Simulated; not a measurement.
Q: The table gives one normalised radial function P(r) = r R(r) (large component) of Ra3+ in [Hg] 6p5 (r in bohr). Method: Dirac Kohn-Sham, LDA (Slater exchange, Perdew-Wang correlation), spin-unpolarised, spherical densities, point nucleus; open shells are shared between the two j in proportion to 2j + 1; speed of light set to 171.295 atomic units (1.25 times the physical value, a model run); computed with a radial shooting solver on a logarithmic mesh with Libxc functionals.

r           P
0.0025     0.0781
0.00291    0.0851
0.003361   0.0917
0.003913   0.0982
0.004519   0.1037
0.005261   0.1082
0.006075   0.1108
0.007073   0.1111
0.008168   0.1082
0.009509   0.1011
0.01098    0.0896
0.01278    0.0716
0.01488    0.0473
0.01719    0.0182
0.02001   -0.0181
0.02311   -0.0563
0.0269    -0.0975
0.03107   -0.1332
0.03617   -0.1615
0.04177   -0.1732
0.04863   -0.1629
0.05616   -0.1272
0.06538   -0.0616
0.07551    0.0216
0.0879     0.1179
0.1015     0.1971
0.1182     0.2425
0.1365     0.2282
0.1589     0.1425
0.1835     0.0048
0.2136    -0.1637
0.2467    -0.2938
0.2872    -0.3429
0.3344    -0.2656
0.3862    -0.0824
0.4496     0.1724
0.5192     0.3903
0.6044     0.5051
0.698      0.4507
0.8126     0.2203
0.9385    -0.1077
1.093     -0.4745
1.262     -0.7519
1.469     -0.9066
1.696     -0.9070
1.975     -0.7818
2.281     -0.5966
2.655     -0.3910
3.066     -0.2284
3.57      -0.1104
4.123     -0.0469
4.799     -0.0155
5.543     -0.0044
6.453     -0.0009

Which n and l does it have? It may be an empty orbital.

A: n = 6, l = 0: the number of nodes gives n - l - 1 = 5, the rise at small r points to l (this Dirac orbital starts as r^gamma with gamma = sqrt((l + 1)^2 - (Z/c)^2) = 0.86; the j = 1/2 orbital of l + 1 starts with the same power, but with a smaller coefficient, and then steepens), and the extent must fit the shell. The curve is that of 6s1/2. 6s1/2: eigenvalue -55.011 eV, 5 radial nodes at r = 0.0186, 0.0729, 0.184, 0.406, 0.898 bohr, <r> = 1.72 bohr, 90 % of the charge inside 2.44 bohr.

Time and hardware: the run behind this took 0.19 s of wall time on one thread (processor not recorded).
